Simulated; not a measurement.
Trial structure: C3H8ClSi (intended: SMILES [CH2][Si](C)(C)Cl), torsions set: C3-Si2-C4-H11 = -60 deg, C4-Si2-C3-H8 = -60 deg.

```xyz
13

C     -0.5654     1.8388    -0.0740
Si     0.0418     0.1562     0.4044
C      1.6499    -0.2982    -0.5128
C     -1.3045    -1.1562     0.1179
Cl     0.4976     0.1853     2.4127
H      0.0787     2.7039    -0.0828
H     -1.5925     2.0401    -0.3326
H      2.0410    -1.2514    -0.1731
H      1.4806    -0.3862    -1.5813
H      2.4207     0.4501    -0.3575
H     -1.5447    -1.2552    -0.9369
H     -0.9844    -2.1304     0.4736
H     -2.2192    -0.8967     0.6427
```
Charge 0, spin multiplicity 2.

**Question.** Where does a relaxation with B3LYP (VWN5)/def2-TZVP, unrestricted take it?

**Answer.** After 15 energy evaluations the energy has fallen by 4.43 kJ/mol and the intended bonds are there. The end point (Cs): minimum. The set torsions now read -62, -59°.

Final geometry:
```xyz
13

C     -0.5576     1.8125    -0.0991
Si     0.0357     0.1340     0.3745
C      1.6381    -0.2865    -0.4910
C     -1.2896    -1.1549     0.0992
Cl     0.4420     0.1666     2.4377
H      0.1159     2.6137    -0.3859
H     -1.6014     2.1040    -0.0411
H      2.0235    -1.2502    -0.1516
H      1.4876    -0.3407    -1.5726
H      2.4006     0.4693    -0.2918
H     -1.5317    -1.2358    -0.9640
H     -0.9592    -2.1351     0.4492
H     -2.2042    -0.8968     0.6369
```

At the end point <S²> = 0.75. Bonds are judged by distance (1.2 times the sum of covalent radii, 1.32 for bridging hydrogen, 1.5 where pieces are held stiffly; atoms across a flat four-ring of two O, N, S or halogen bridges, and doubly bridged s-block atoms, are not joined).
